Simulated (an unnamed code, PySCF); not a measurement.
Breaking the B1–Cl4 bond in BClH2 (SMILES BCl) (multiplicity 1 held, fragments rigid). Energies count from the point at 1.742 Å.
Geometry at that point (charge 0, multiplicity 1):
| atom | x (Å) | y (Å) | z (Å) |
|---|---|---|---|
| B | -0.0167 | -0.3990 | -1.1183 |
| H | -1.0656 | -0.4900 | -1.6631 |
| H | 1.0164 | -0.6832 | -1.6253 |
| Cl | 0.0078 | 0.1864 | 0.5224 |

Unrestricted levels (U-) break spin symmetry where that is lower. Active spaces are followed from a long bond inwards. Curves can end on different states.

Correlated levels freeze the cores. Rows in 6-31G* carry no dispersion term and start afresh at each structure (6-31G* with six Cartesian d functions). MP2/6-31G* freezes PySCF's default core.

Codes used: unnamed code; PySCF for 6-31G* rows. Values without a source in brackets are computed.

### Question
One of these levels gives 755.1 kJ/mol for the energy at R = 5.575 Å. Name it.
A) U-r2SCAN/cc-pV(T+d)Z
B) R-MP2/6-31G*
C) CASSCF(6,4)/cc-pV(T+d)Z
D) R-HF/6-31G*

### Answer
D, R-HF/6-31G*. The others give 514.9 (U-r2SCAN/cc-pV(T+d)Z), 681.9 (R-MP2/6-31G*), 452.2 (CASSCF(6,4)/cc-pV(T+d)Z)

Doubts at one or more of the structures used: a restricted determinant that unrestricted orbitals would lower (R-HF/6-31G*, R-MP2/6-31G*); a spin-contaminated determinant (U-r2SCAN/cc-pV(T+d)Z); active orbitals that take no part (CASSCF(6,4)/cc-pV(T+d)Z).
